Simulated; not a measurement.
Reactions of `CC1CCSC1`.

Program: an electronic-structure code. Geometries: PBE0-D4/def2-TZVP. ΔE: electronic, gas phase. CCSD(T)/CBS adds triple-zeta CCSD(T) − MP2 to the extrapolated MP2 energy (def2 sets, frozen cores). This one scheme is used for every species, atoms too. Functionals use def2-TZVPP. No spin–orbit coupling; open shells (•) take unrestricted orbitals. Spin–orbit coupling would lower the free atoms: a little for C, S. def2 core potentials past Kr. Bonds to Sn, Te are less sure, by a few kJ/mol each and by 10 to 20 or more in all where they break to atoms, as the def2 sets lack core-valence functions. One conformer a species, not always the lowest.

```
                                                                      reaction  CCSD(T)/CBS(def2) (kJ/mol)
                                                       `CC1CCSC1` → `C1CCSCC1`                          -2
                                                `CC1CCSC1` → 5 C• + 10 H• + S•                        6388
                                                       `CC1CCSC1` → `SC1CCCC1`                          17
                                             `CC1CCSC1` + H₂ → `C1CCSC1` + CH₄                           ?
                          `CC1CCSC1` + `OB(O)[TeH]` → `C[Te]B(O)O` + `C1CCSC1`                          -8
                                    `CC1CCSC1` → `C1CCSC1` + `[CH2]` (triplet)                         443
`CC1CCSC1` + `[OH][Sn]([OH])([F])[Cl]` → `C[O][Sn]([OH])([F])[Cl]` + `C1CCSC1`                           ?
```

(1) Fill in the missing values. (Best estimate.)

Largest T1 diagnostic: 0.014, for `[OH][Sn]([OH])([F])[Cl]`.

Results:

(1) The program gave: `CC1CCSC1` + H₂ → `C1CCSC1` + CH₄: -60.1 kJ/mol; `CC1CCSC1` + `[OH][Sn]([OH])([F])[Cl]` → `C[O][Sn]([OH])([F])[Cl]` + `C1CCSC1`: +65.3 kJ/mol.

Wall-clock times of runs on species here (2 to 16 atoms): PBE0-D4/def2-TZVPP single point (11 runs), 0.05 to 7.5 s each on 2 to 4 threads, plus one NVIDIA H100 GPU for 4 of the runs; PBE0-D4/def2-TZVP vibrational analysis (10 runs), 0.15 s to 3.5 min each on 2 to 4 threads, plus one NVIDIA H100 GPU for 3 of the runs. They ran on AMD EPYC 7R13 or Arm Neoverse V2 (where recorded). Some hosts and some GPUs were shared, so the times are rough. The program was a development build.
